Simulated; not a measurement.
Isoelectronic series with 10 electrons, all held in the configuration [Ne], which need not be the ground one along the series. Calculated with a radial shooting solver on a logarithmic mesh with Libxc functionals: Dirac Kohn-Sham, BLYP, spin-unpolarised, spherical densities, finite nucleus; Fermi nuclear charge, rms radius of each element as measured or else 0.836 A^(1/3) + 0.57 fm. Total energies (hartree) and orbital eigenvalues (eV):

\begin{tabular}{lrrr}
ion & E (hartree) & 2p3/2 & 2p1/2 \\ \hline
Am85+ & -19601.9728 & -26953.66 & -31599.23 \\
Cm86+ & -20097.1518 & -27584.81 & -32482.65 \\
Bk87+ & -20601.3029 & -28223.82 & -33386.26 \\
Cf88+ & -21114.9661 & -28870.71 & -34310.77 \\
Es89+ & -21638.7423 & -29525.49 & -35256.96 \\
Fm90+ & -22172.5023 & -30188.19 & -36225.48 \\
Md91+ & -22717.0080 & -30858.83 & -37217.22 \\
No92+ & -23272.3275 & -31537.44 & -38232.98 \\
Lr93+ & -23838.2788 & -32224.07 & -39273.51 \\
Rf94+ & -24416.1339 & -32918.71 & -40340.01 \\
Db95+ & -25005.7910 & -33621.40 & -41433.39 \\
Sg96+ & -25607.6193 & -34332.17 & -42554.73 \\
\end{tabular}

Run times: 12 timed runs behind this took 0.06 s of wall time each, on one thread (processor not recorded).
